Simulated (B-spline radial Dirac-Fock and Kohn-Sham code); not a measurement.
**Characteristic X-ray lines: Bk⁵⁴⁺**

System: the Bk⁵⁴⁺ ion, 1s2 2s2 2p6 3s2 3p6 3d10 4s2 4p6 4d7.

These are calculated numbers from a radial finite-basis atomic code; the model is ΔSCF Dirac-Fock with Breit, self-energy and vacuum polarisation, finite nucleus, configuration average. A line energy is the difference of two single-hole energies; the list is a selection of electric-dipole transitions between resolved j subshells. Correlation energy is missing from these numbers.

| line | energy (eV) | wavelength (Å) |
| --- | --- | --- |
| K-N3 | 130766.6 | 0.094813 |
| K-N2 | 130382.5 | 0.095093 |
| K-M3 | 126668.7 | 0.097881 |
| K-M2 | 125477.0 | 0.098810 |
| K-L3 | 112121.3 | 0.11058 |
| K-L2 | 107182.9 | 0.11568 |
| L1-N3 | 24477.6 | 0.50652 |
| L1-N2 | 24093.4 | 0.51460 |
| L2-N1 | 23014.1 | 0.53873 |
| L1-M3 | 20379.7 | 0.60837 |
| L1-M2 | 19188.0 | 0.64615 |
| L3-N1 | 18075.7 | 0.68592 |
| L2-M1 | 17896.1 | 0.69280 |
| L3-M5 | 15384.8 | 0.80589 |
| L3-M1 | 12957.7 | 0.95684 |
| M5-N3 | 3260.4 | 3.8027 |
